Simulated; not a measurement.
Geometry optimisation, DFT PBE-D3(BJ), scalar-relativistic, plane waves, PAW.

input.yaml

```yaml
crystal:
  lattice:
    - [7.67918, 0.0, 0.0]
    - [3.83959, 6.650365, 0.0]
    - [0.0, 0.0, 20.128765]
  atoms:
    - { symbol: H, position: [0.1666667, 0.1666667, 0.0496801] }
    - { symbol: H, position: [0.6666667, 0.1666667, 0.0496801] }
    - { symbol: H, position: [0.1666667, 0.6666667, 0.0496801] }
    - { symbol: H, position: [0.6666667, 0.6666667, 0.0496801] }
    - { symbol: Si, position: [0.1666667, 0.1666667, 0.1242004] }
    - { symbol: Si, position: [0.6666667, 0.1666667, 0.1242004] }
    - { symbol: Si, position: [0.1666667, 0.6666667, 0.1242004] }
    - { symbol: Si, position: [0.6666667, 0.6666667, 0.1242004] }
    - { symbol: Si, position: [-0.1666667, 0.3333333, 0.1631373] }
    - { symbol: Si, position: [0.3333333, 0.3333333, 0.1631373] }
    - { symbol: Si, position: [-0.1666667, 0.8333333, 0.1631373] }
    - { symbol: Si, position: [0.3333333, 0.8333333, 0.1631373] }
    - { symbol: Si, position: [-0.1666667, 0.3333333, 0.2799482] }
    - { symbol: Si, position: [0.3333333, 0.3333333, 0.2799482] }
    - { symbol: Si, position: [-0.1666667, 0.8333333, 0.2799482] }
    - { symbol: Si, position: [0.3333333, 0.8333333, 0.2799482] }
    - { symbol: Si, position: [0.0, 0.0, 0.3188852] }
    - { symbol: Si, position: [0.5, 0.0, 0.3188852] }
    - { symbol: Si, position: [0.0, 0.5, 0.3188852] }
    - { symbol: Si, position: [0.5, 0.5, 0.3188852] }
    - { symbol: F, position: [0.5, 0.0, 0.4038382] }
    - { symbol: F, position: [0.0, 0.5, 0.4038382] }
    - { symbol: F, position: [0.5, 0.5, 0.4038382] }
    - { symbol: O, position: [0.1676597, 0.8376404, 0.3884374], spin: 1.0 }
magnetization:
  spin_polarized: true
basis:
  ecutwfc: 420.0
kpoints:
  mp_grid: { grid: [2, 2, 1] }
hamiltonian:
  xc: pbe
  dispersion: d3bj
  pseudopotentials: { kind: paw, paw: { folder: soft_1 } }
scf:
  occupations: { method: fermi_dirac, width: 0.05 }
  lower_state_search: "off"
relax:
  f_tol: 0.03
  max_steps: 60
  adjacent_minimum: "off"
  constraints: [{ sites: [0, 1, 2, 3, 4, 5, 6, 7] }]
output:
  write_density: true
  write_potential: true
  elf: true
  volumetric_format: npy
```

Run as:

```bash
$ dft run input.yaml --threads 2 --pin off --max-ram 5120MiB --backend cpu --events-out ev --progress --plain --runs-dir out
```

Where does it end, and by what steps?

The forces met the threshold. Limits of this set-up: coarse k mesh, thin slab, slab without dipole correction. After 13 steps the energy has fallen by 2.000 eV; O24 moved furthest, 1.23 Å. Joined: Si16–O24.

```
step  energy less start (eV)  largest force component (eV/Å)  accepted
   0                  0.0000                           3.497       yes
   1                 -0.8718                           2.770       yes
   2                 -1.3420                           1.074       yes
   3                 -1.4664                           0.830       yes
   4                 -1.5671                           0.733       yes
   5                 -1.7133                           0.871       yes
   6                 -1.7969                           1.116       yes
   7                 -1.8917                           0.268       yes
   8                 -1.9561                           0.386       yes
   9                 -1.9810                           0.373       yes
  10                 -1.9888                           0.295       yes
  11                 -1.9931                           0.186       yes
  12                 -1.9991                           0.072       yes
  13                 -1.9999                           0.014       yes
```

```xyz
24
Lattice="7.6792 0.0000 0.0000 3.8396 6.6504 0.0000 0.0000 0.0000 20.1288" Properties=species:S:1:pos:R:3
H 1.920 1.108 1.000
H 5.759 1.108 1.000
H 3.840 4.434 1.000
H 7.679 4.434 1.000
Si 1.920 1.108 2.500
Si 5.759 1.108 2.500
Si 3.840 4.434 2.500
Si 7.679 4.434 2.500
Si 0.012 2.239 3.170
Si 3.845 2.213 3.239
Si 1.907 5.520 3.172
Si 5.705 5.573 3.477
Si 0.254 2.162 5.461
Si 4.062 2.083 5.572
Si 2.098 5.337 5.462
Si 6.244 5.260 5.869
Si 0.218 -0.127 5.527
Si 4.236 -0.100 6.408
Si 2.159 3.178 6.335
Si 6.033 3.031 6.411
F 4.378 0.026 8.019
F 2.026 3.259 7.947
F 5.998 2.848 8.023
O 5.013 5.981 6.779
```

Run time: 22 min on 2 threads of Intel(R) Xeon(R) Processor @ 2.50GHz (Skylake/Cascade Lake) (shared host), peak memory 1.6 GiB.
